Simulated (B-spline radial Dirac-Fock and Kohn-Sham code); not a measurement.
Form factor and incoherent scattering function of Cf³²⁺

System: the Cf³²⁺ ion in the configuration 1s2 2s2 2p6 3s2 3p6 3d10 4s2 4p6 4d10 4f14 5s2 5p4.

Model: Dirac-Fock densities. Program: a radial finite-basis atomic code. f₀ is the Fourier transform of the spherical electron density, S the Waller-Hartree incoherent function, and s = sin θ/λ. The electron scattering factor follows from the Mott-Bethe formula f_e = 0.023934 Å⁻¹·(Z − f₀)/s².

```tsv
s (Å⁻¹)	f₀	S	f_e (Å)
0	66.000	0.000	–
0.09	65.632	0.316	95.642
0.12	65.348	0.557	54.270
0.14	65.116	0.752	40.156
0.17	64.704	1.096	27.575
0.21	64.041	1.640	18.430
0.25	63.256	2.271	13.305
0.31	61.869	3.353	8.999
0.38	59.975	4.768	6.303
0.46	57.520	6.509	4.579
0.56	54.154	8.764	3.346
0.68	49.903	11.463	2.490
0.83	44.620	14.706	1.855
1.01	38.749	18.315	1.390
1.23	32.609	22.245	1.034
1.5	26.667	26.424	0.759
1.82	21.545	30.743	0.552
2.22	17.367	35.537	0.392
2.7	14.438	40.588	0.274
3.29	12.148	45.539	0.190
4.01	9.797	49.776	0.131
4.88	7.459	53.260	0.091
5.95	5.717	56.280	0.062
```

f₀ starts at the number of electrons, 66, and has fallen to half at s ≈ 1.22 Å⁻¹. The sum of ⟨r²⟩ over the electrons is 6.201 bohr². For an ion f_e diverges as s goes to zero, because of the net charge.

Values without a named source are computed, but for edge energies of neutral atoms, which are taken from tables.
